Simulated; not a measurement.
All-electron atom: Ag+ in [Kr] 4d9 5s1 (not the ground configuration). Calculated with a radial shooting solver on a logarithmic mesh with Libxc functionals: scalar-relativistic Kohn-Sham, PBE, spin-polarised, spherical densities, finite nucleus; open shells are filled with parallel spins first (spin-orbit coupling, left out, can overturn this in heavy ions); Fermi nuclear charge, rms radius 4.5454 fm.

Unscreened Slater integrals over Kohn-Sham orbitals (hartree). They are taken over the spin-up orbitals.

\begin{tabular}{lr}
integral & value \\ \hline
F0(5s,5s) & 0.33507 \\
F0(5s,4d) & 0.40906 \\
G2(5s,4d) & 0.068286 \\
F0(5s,4p) & 0.42380 \\
G1(5s,4p) & 0.025594 \\
F0(5s,4s) & 0.42718 \\
G0(5s,4s) & 0.016723 \\
F0(4d,4d) & 0.68187 \\
F2(4d,4d) & 0.33598 \\
F4(4d,4d) & 0.21846 \\
F0(4d,4p) & 0.77178 \\
F2(4d,4p) & 0.37666 \\
G1(4d,4p) & 0.47275 \\
G3(4d,4p) & 0.28816 \\
F0(4d,4s) & 0.79612 \\
G2(4d,4s) & 0.34627 \\
F0(4p,4p) & 0.90368 \\
F2(4p,4p) & 0.47340 \\
F0(4p,4s) & 0.94263 \\
G1(4p,4s) & 0.63934 \\
F0(4s,4s) & 0.98763 \\
\end{tabular}

Derived for the open shells (J is the average intra-shell exchange parameter used in DFT+U). 4d: Racah B = F2/49 - 5 F4/441 = 0.004380 hartree, C = 35 F4/441 = 0.01734 hartree, C/B = 3.96, F4/F2 = 0.650, J = (F2 + F4)/14 = 0.03960 hartree.

Run time: the calculation behind this took 0.22 s (wall time) on one thread (processor not recorded).
